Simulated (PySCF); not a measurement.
Si(Me)(OH)(SeH)2 (CH6OSe2Si), SMILES C[Si](O)([SeH])[SeH]. Atoms are numbered in the order given.

```xyz
11

C      2.3597     0.2435    -0.0666
Si     0.5941    -0.2411    -0.3703
O      0.6197    -1.3381    -1.6182
Se    -0.5614     1.6841    -0.8284
Se    -0.4040    -1.3236     1.3876
H      2.4432     0.8852     0.8222
H      2.7649     0.7837    -0.9365
H      2.9638    -0.6621     0.0942
H     -0.2335    -1.6231    -1.9602
H     -1.8684     1.0469    -0.6091
H     -0.6788    -0.0700     2.1050
```

Geometry optimised at PBE0-D3(BJ)/def2-SVP. The values are those of a single conformer.

Calculation: PBE/def2-TZVP run with PySCF.

Atomic charges (e):

| atom | Löwdin | IAO | Mulliken | meta-Löwdin |
|---|---|---|---|---|
| C1 | -0.44 | -0.75 | -0.42 | -0.61 |
| Si2 | -0.37 | 1.00 | 0.40 | 0.90 |
| O3 | -0.08 | -0.77 | -0.46 | -0.72 |
| Se4 | 0.10 | -0.26 | -0.26 | -0.26 |
| Se5 | 0.09 | -0.26 | -0.25 | -0.26 |
| H6 | 0.14 | 0.17 | 0.14 | 0.14 |
| H7 | 0.14 | 0.17 | 0.14 | 0.14 |
| H8 | 0.14 | 0.18 | 0.15 | 0.15 |
| H9 | 0.18 | 0.37 | 0.31 | 0.35 |
| H10 | 0.05 | 0.07 | 0.13 | 0.08 |
| H11 | 0.06 | 0.07 | 0.13 | 0.08 |

Computed Mayer and Wiberg (Löwdin basis) orders of the bonds:
| bond | Mayer | Wiberg |
|---|---|---|
| C1–Si2 | 1.01 | 1.22 |
| Si2–O3 | 1.25 | 1.67 |
| Si2–Se4 | 1.12 | 1.53 |
| Si2–Se5 | 1.13 | 1.52 |
| C1–H6 | 0.94 | 0.89 |
| C1–H7 | 0.93 | 0.89 |
| C1–H8 | 0.94 | 0.89 |
| O3–H9 | 0.88 | 1.02 |
| Se4–H10 | 0.94 | 1.01 |
| Se5–H11 | 0.94 | 1.01 |
